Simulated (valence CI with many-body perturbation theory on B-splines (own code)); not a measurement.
Bk⁸³⁺: E2, M1 decay

Calculated by relativistic CI+MBPT: four valence electrons over a frozen Dirac-Fock core [Ne], radial functions for each j: 11 s, 11 p, 9 d, 7 f, 5 g, 2 h, 1 i, with the one-electron correlation potential Σ1 (screened to all orders), the two-electron term Σ2, the three-electron term Σ3, Breit, model QED; selected single and double excitations, second order for the rest (own B-spline code, finite nucleus).

The last digits are not significant, and no measured levels were compared; by estimate large intervals hold to a few tenths of a per cent, small ones and those within an open d or f shell to about a per cent.

Lines 1 to 18 of 18 in falling wavelength, among levels below 276.89 Ry, chosen from the decays that carry over 1 % of a level's rate. Wavelengths and rates use the calculated energies. Electric multipoles are in the length gauge, E1 and E2 with the static RPA response of the core. Weak lines are less certain than strong ones. Lines between different terms over intervals too small for the method are left out, as are lines whose strength nearly cancels.

Levels are named by their leading jj configuration (3d3/2^4 stands for four electrons in 3d with j = 3/2), which in mixed levels can hold well under half, so a name can repeat and another be missing. Letters in brackets count levels of one name in rising energy.

```
λ vac (nm)                           Upper                   Lower  Type   A (s⁻¹)  Branch %
    0.9546  (3s 3p1/2 3p3/2 3d5/2) J=4 [a]  (3s 3p1/2^2 3d5/2) J=3    M1  1.15e+10       7.7
    0.9379      (3s 3p1/2 3p3/2 3d3/2) J=0  (3s 3p1/2^2 3d3/2) J=1    M1  1.17e+10       4.1
    0.9358  (3s 3p1/2 3p3/2 3d3/2) J=1 [a]  (3s 3p1/2^2 3d3/2) J=1    M1  1.11e+10       1.4
    0.9316      (3s 3p1/2 3p3/2 3d5/2) J=5  (3s 3p1/2^2 3d5/2) J=3    E2  8.47e+08       1.9
    0.9232          (3s^2 3p3/2 3d5/2) J=4  (3s^2 3p1/2 3d5/2) J=3    M1  1.10e+10      45.0
    0.9232          (3s^2 3p3/2 3d5/2) J=4  (3s^2 3p1/2 3d5/2) J=3    E2  3.68e+08       1.5
    0.9208          (3s^2 3p3/2 3d5/2) J=4  (3s^2 3p1/2 3d5/2) J=2    E2  6.71e+08       2.7
    0.9150          (3s^2 3p1/2 3p3/2) J=1      (3s^2 3p1/2^2) J=0    M1  1.44e+10     100.0
    0.9071              (3s^2 3p3/2^2) J=2  (3s^2 3p1/2 3p3/2) J=2    M1  1.10e+10      17.5
    0.9071              (3s^2 3p3/2^2) J=2  (3s^2 3p1/2 3p3/2) J=2    E2  1.63e+09       2.6
    0.9070          (3s^2 3p1/2 3p3/2) J=2      (3s^2 3p1/2^2) J=0    E2  9.23e+08     100.0
    0.8992              (3s^2 3p3/2^2) J=2  (3s^2 3p1/2 3p3/2) J=1    M1  1.11e+10      17.6
    0.8992              (3s^2 3p3/2^2) J=2  (3s^2 3p1/2 3p3/2) J=1    E2  7.11e+08       1.1
    0.8885              (3s^2 3p3/2^2) J=0  (3s^2 3p1/2 3p3/2) J=2    E2  2.52e+09       5.1
    0.8810              (3s^2 3p3/2^2) J=0  (3s^2 3p1/2 3p3/2) J=1    M1  2.32e+10      47.1
    0.6416      (3s 3p1/2 3p3/2 3d3/2) J=4  (3s^2 3p1/2 3p3/2) J=2    E2  3.31e+09       2.7
    0.6350          (3s 3p1/2^2 3d3/2) J=2      (3s^2 3p1/2^2) J=0    E2  4.27e+09       3.6
    0.5468          (3s 3p1/2^2 3d5/2) J=2      (3s^2 3p1/2^2) J=0    E2  1.57e+10       1.3
```

Timing: the calculation behind this took 3.4 min of wall time on one thread of Arm Neoverse V1. The host was shared with other jobs.
